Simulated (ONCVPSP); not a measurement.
## Building the ONCV potential for iridium (PW91, scalar-relativistic).

| Item | Value |
| --- | --- |
| Element | Ir (Z = 77) |
| Generator | ONCVPSP 4.0.1 |
| Type | optimised norm-conserving Vanderbilt (ONCV) |
| Functional | PW91 |
| Relativity | scalar-relativistic |
| Frozen core | [Kr] 4d10 4f14 |
| Valence charge | 17 |
| Reference configuration | 5s2 5p6 5d6 (charge +3) |
| Partial waves | 5s: rc 1.45 bohr, ncon 4, nbas 8, qcut 10.1 1/bohr, 3 projectors, debl 3 Ha; 5p: rc 1.40 bohr, ncon 3, nbas 8, qcut 10.6 1/bohr, 1 projector; 5d: rc 1.65 bohr, ncon 5, nbas 7, qcut 5.2 1/bohr, 2 projectors, debl 1.1 Ha |
| Local potential | polynomial inside 1.05 bohr (lpopt 5, dvloc0 0 Ha) |
| Core correction | Teter function fitted to the true core (icmod 2), fcfact 0.55 |

All-electron outer shells of the reference configuration (PW91, scalar-relativistic, ld1.x):

```json
{"shell": "4f", "level (eV)": "-94.10", "outermost node (bohr)": "–", "outermost maximum (bohr)": "0.39"}
{"shell": "5p", "level (eV)": "-86.14", "outermost node (bohr)": "0.54", "outermost maximum (bohr)": "1.01"}
{"shell": "5d", "level (eV)": "-36.97", "outermost node (bohr)": "0.59", "outermost maximum (bohr)": "1.28"}
```

Is a potential produced?

No. ONCVPSP 4.0.1 stopped with "test_data: must have ncon+3 <= nbas <= ncon+5, l= 2": the input breaks a rule of the program on the basis size: nbas must lie between ncon + 3 and ncon + 5.

The ONCVPSP run behind this lasted 0.01 s of wall time on one thread (processor not recorded).
